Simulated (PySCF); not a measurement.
Precursor series Hf CH3-Br. All species are isolated molecules in the gas phase. One relaxed conformer stands for each flexible species; it need not be the lowest.

These are PySCF with PBE-D3(BJ)/def2-TZVP // r2SCAN-D4/def2-SVP values and carry that method's errors. 

```csv
species,HOMO–LUMO gap (eV),coordination number,charge on the central atom (Mulliken) (e),LUMO (eV)
0 of 4 CH3 replaced by Br ([Hf(CH3)4]),4.68,___,1.24,___
2 of 4 CH3 replaced by Br ([Hf(CH3)2(Br)2]),4.35,4,1.09,___
3 of 4 CH3 replaced by Br ([Hf(CH3)(Br)3]),4.42,___,1.02,-2.83
4 of 4 CH3 replaced by Br ([Hf(Br)4]),4.48,4,1.04,-3.17
```

### Question
Complete the blanks.

### Answer

- 0 of 4 CH3 replaced by Br ([Hf(CH3)4]), coordination number: 4
- 0 of 4 CH3 replaced by Br ([Hf(CH3)4]), LUMO (eV): -1.38
- 2 of 4 CH3 replaced by Br ([Hf(CH3)2(Br)2]), LUMO (eV): -2.47
- 3 of 4 CH3 replaced by Br ([Hf(CH3)(Br)3]), coordination number: 4
